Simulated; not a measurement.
Polarisability of the hassium ion Hs4+, [Rn] 5f14 6d4, at imaginary frequency. Calculated with a radial shooting solver on a logarithmic mesh with Libxc functionals: scalar-relativistic Kohn-Sham, LB94 model potential, spin-polarised, spherical densities, finite nucleus; open shells are filled with parallel spins first (spin-orbit coupling, left out, can overturn this in heavy ions); Fermi nuclear charge, rms radius 5.97 fm (estimated from 0.836 A^(1/3) + 0.57 fm). Response by self-consistent Sternheimer equations with the Hartree and adiabatic LDA kernel, the relativistic mass of each level held fixed and spin-orbit coupling left out.

w (hartree)  alpha1(iw) (bohr^3)
0.00266                    7.045
0.0143                     7.043
0.0360                     7.033
0.0697                     7.001
0.118                      6.922
0.186                      6.754
0.280                      6.440
0.413                      5.922
0.605                      5.177
0.892                      4.234
1.35                       3.171
2.12                       2.105
3.59                       1.178
6.94                      0.5000
17.5                      0.1198

Static values: alpha1 = 7.045 bohr^3 (1.044 angstrom^3; uncoupled 11.19). C6 = 46.22, triple-dipole C9 = 218.2 atomic units. One-pole (London) frequency 4 C6 / (3 alpha1^2) = 1.241 hartree, against 1.937 for minus the highest occupied eigenvalue.

Cost: the calculation behind this needed 4 s of wall time on one thread (processor not recorded).
